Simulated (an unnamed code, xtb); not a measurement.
One start, two levels: S3Si2, start arrangement: trigonal bipyramid, atoms in the order Si-S-S-S-Si.

```xyz
5

Si    -0.0656     0.9145    -0.8394
S     -0.9894    -0.2718     0.7016
S      1.0550    -0.6427     0.1377
S      0.5456     1.1565     1.2173
Si    -0.5456    -1.1565    -1.2173
```
Charge 0, spin multiplicity 1.

With GFN2-xTB (xtb) the first stationary point (minimum) lies 400.2 kJ/mol below the start; the atoms rearrange to a network that is three-dimensional, 7 bonds (1 S with 2 neighbours, 2 S with 3 neighbours, 2 Si with 3 neighbours); point group C2v.

Task: What does PBE-D3(BJ)/def2-TZVP, restricted as run in the unnamed code give from the same start?

Result: A different structure: the first stationary point (minimum) lies 544.5 kJ/mol below the start; the atoms rearrange to a network that is three-dimensional, 7 bonds (1 S with 1 neighbour, 2 S with 3 neighbours, 1 Si with 3 neighbours, 1 Si with 4 neighbours); point group Cs.
Bonds (Å): Si1–S2 2.402, Si1–S3 2.402, Si1–S4 1.963, Si1–Si5 2.322, S2–S3 2.098, S2–Si5 2.342, S3–Si5 2.342; angles (°): S2–Si1–S3 51.8, S2–Si1–S4 125.2, S2–Si1–Si5 59.4, S3–Si1–S4 125.2, S3–Si1–Si5 59.4, S4–Si1–Si5 174.6, Si1–S2–S3 64.1, Si1–S2–Si5 58.6, S3–S2–Si5 63.4, Si1–S3–S2 64.1, Si1–S3–Si5 58.6, S2–S3–Si5 63.4, Si1–Si5–S2 62.0, Si1–Si5–S3 62.0 (the first ones only). The multiplicity was held at 1; other spin states were not compared, and one may lie lower.
PBE-D3(BJ): Another start of this set ends 80.5 kJ/mol lower at this level (planar, 5 bonds (3 S with 2 neighbours, 2 Si with 2 neighbours); C2v). Bonds are judged by distance (1.2 times the sum of covalent radii, 1.32 for bridging hydrogen, 1.5 where pieces are held stiffly; atoms across a flat four-ring of two O, N, S or halogen bridges, and doubly bridged s-block atoms, are not joined).
